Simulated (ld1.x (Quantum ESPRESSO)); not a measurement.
# BP86 TM dataset for hydrogen, scalar-relativistic all-electron reference.

H, norm-conserving Troullier–Martins (Kleinman–Bylander form), made with ld1.x (Quantum ESPRESSO) 7.5 (BP86, scalar-relativistic). Core none, reference 1s1. Waves: 2p channel at 0.5 Ry: rc 0.75 bohr; 1s (bound): rc 0.70 bohr. Local part: the s channel. Core correction: none.

All-electron outer shells of the reference configuration (BP86, scalar-relativistic, ld1.x):

```csv
shell,level (eV),outermost node (bohr),outermost maximum (bohr)
1s,-6.63,–,1.03
```

Q: Estimate the cutoffs (Ry, on a coarse ladder) from which the occupation-weighted sum of valence levels, in a spherical-Bessel basis at the reference potential, stays within 10 and 1 mRy of its value at 400 Ry.

A: 35 Ry and 80 Ry.

Q: Does the potential have ghost states?

A: No extra level below or beside the all-electron valence levels (p, s, d, f tested).

Time and hardware: the run behind this took 0.22 s on one thread (processor not recorded).
